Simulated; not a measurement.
Results of a calculation; reference values are marked as such.
Question: Isoelectronic series with 87 electrons, each ion in its NIST ground configuration. Code: a radial shooting solver on a logarithmic mesh with Libxc functionals. Model: scalar-relativistic Kohn-Sham, r2SCAN, spin-unpolarised, spherical densities, finite nucleus; meta-GGA in the generalised Kohn-Sham scheme; Fermi nuclear charge, rms radius of each element as measured or else 0.836 A^(1/3) + 0.57 fm. Total energies (hartree) and mean radii <r> (bohr) (* marks an orbital that is empty in some or all of the ions):

| ion | configuration | E (hartree) | 7s* | 6p | 6s |
|---|---|---|---|---|---|
| Fr | [Rn] 7s1 | -24251.3047 | 5.757 | 2.252 | 1.775 |
| Ra+ | [Rn] 7s1 | -24965.7361 | 4.405 | 2.080 | 1.683 |
| Ac2+ | [Rn] 7s1 | -25693.9183 | 3.765 | 1.942 | 1.602 |
| Th3+ | [Rn] 5f1 | -26435.3172 | 3.440 | 1.867 | 1.553 |
| Pa4+ | [Rn] 5f1 | -27191.3742 | 3.111 | 1.765 | 1.487 |
| U5+ | [Rn] 5f1 | -27960.4524 | 2.860 | 1.676 | 1.427 |
| Pu7+ | [Hg] 5f3 6p4 | -29541.4970 | 2.544 | 1.553 | 1.336 |
| Am8+ | [Hg] 5f3 6p4 | -30354.5455 | 2.399 | 1.489 | 1.288 |

Estimate the row of Np6+ ([Rn] 5f1).

Answer: E (hartree) -28744.8986; 7s* 2.659; 6p 1.598; 6s 1.371.

Time and hardware: 9 timed runs behind this took 0.14 to 2.6 s of wall time each (median 0.15 s), on one thread of Arm Neoverse V2. The hosts were shared, so the times are rough.
